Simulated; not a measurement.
C₄H₄CuO₁₀²⁻ (relaxed from a model of trans-[Cu(H2O)2(ox)2]2-, whose bonding it doesn't keep). Total charge -2; doublet. Geometry r2SCAN-D4/def2-SVP, basis def2-TZVP.

Cartesian coordinates in Å:
```
C 0.612 -1.767 2.029
C -0.856 -1.271 2.295
C -0.614 1.760 -2.027
C 0.854 1.264 -2.292
Cu 0.001 0.001 0.004
O -0.980 -2.463 -0.807
O 0.983 2.481 0.797
O 1.105 -1.362 0.896
O 1.184 -2.493 2.834
O -1.455 -1.602 3.311
O -1.341 -0.535 1.339
O -1.103 1.362 -0.889
O -1.189 2.479 -2.835
O 1.451 1.588 -3.312
O 1.344 0.536 -1.332
H -1.481 -1.929 -0.164
H -0.089 -2.401 -0.416
H 0.091 2.411 0.411
H 1.482 1.941 0.158
```

```json
{"run": "A", "HOMO (eV)": "-1.70", "LUMO (eV)": "5.18"}
{"run": "B", "HOMO (eV)": "1.46", "LUMO (eV)": "3.04"}
{"run": "C", "HOMO (eV)": "2.03", "LUMO (eV)": "2.97"}
{"run": "D", "HOMO (eV)": "-0.19", "LUMO (eV)": "4.23"}
```

Single mean-field runs in def2-TZVP are fitted with def2-universal-jkfit. A multiply charged anion in the gas phase is held together partly by the finite basis. In the doublet geometry the species has come apart into loosely held pieces. Another isomer (doublet) lies 0.32 eV lower at PBE0-D4/def2-TZVP; other spin states weren't run for this one.

HOMO and LUMO are taken over both spins.

Task: The runs used CAM-B3LYP, PBE, PBE0, r2SCAN. Estimate which is which.

Result: A CAM-B3LYP (range-separated); B r2SCAN (0 % exact exchange); C PBE (0 % exact exchange); D PBE0 (25 % exact exchange). Exact exchange lowers occupied and raises empty levels; among semilocal functionals meta-GGAs tend to open the gap a little, and such runs are hard to tell apart. The gap grows from 0.94 eV (PBE) to 6.87 eV (CAM-B3LYP). At r2SCAN-D4/def2-TZVP, PBE-D4/def2-TZVP the highest occupied level of the charge -2 doublet lies above zero (up to 2.03 eV). The electron is either unbound and held by the finite basis, or the level is raised by self-interaction error.

Timing: 4 timed runs behind this (inputs of 19 atoms) took 11 to 12 s of wall time each, on one NVIDIA H100 GPU, with 2 threads of AMD EPYC 7R13. For example: PBE-D4/def2-TZVP single point, 11 s; PBE0-D4/def2-TZVP single point, 11 s; r2SCAN-D4/def2-TZVP single point, 12 s. Launch command: `dft run in.yaml --threads 2 --pin off --events-out ev --progress --plain --max-ram 32768MiB --backend cuda --devices 0, --max-vram 18GiB`. Each time covers all that its run computed. The hosts and some GPUs were shared with other jobs. The program was a development build.
